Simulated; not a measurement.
Starting geometry of a relaxation: C4H6Si, drawn as C1=CC[Si]C1.

```xyz
11

C     -0.7635     0.6684     0.3069
C      0.4660     0.9410    -0.1455
C      1.3508    -0.2069    -0.5128
Si     0.3150    -1.7045    -0.1709
C     -1.1710    -0.7661     0.4152
H     -1.4453     1.4649     0.5872
H      0.8113     1.9653    -0.2432
H      1.6198    -0.1580    -1.5883
H      2.2609    -0.2110     0.1221
H     -2.0426    -0.9700    -0.2405
H     -1.4015    -1.0231     1.4698
```
Charge 0, spin multiplicity 1.

### Question
Does this structure survive relaxation with B3LYP (VWN5)-D3(BJ)/def2-TZVP, restricted, and what comes out?

### Answer
After 6 energy evaluations the energy has fallen by 5.26 kcal/mol and the intended bonds are there. The end point (C2v): minimum.

Final geometry:
```xyz
11

C     -0.7666     0.7010     0.3091
C      0.4573     0.9723    -0.1413
C      1.3334    -0.1951    -0.5059
Si     0.3340    -1.8070    -0.1812
C     -1.1591    -0.7478     0.4113
H     -1.4589     1.4880     0.5930
H      0.8157     1.9923    -0.2440
H      1.6646    -0.1640    -1.5542
H      2.2722    -0.2142     0.0667
H     -2.0501    -0.9876    -0.1872
H     -1.4425    -1.0379     1.4336
```

Bonds are judged by distance (1.2 times the sum of covalent radii, 1.32 for bridging hydrogen, 1.5 where pieces are held stiffly; atoms across a flat four-ring of two O, N, S or halogen bridges, and doubly bridged s-block atoms, are not joined).
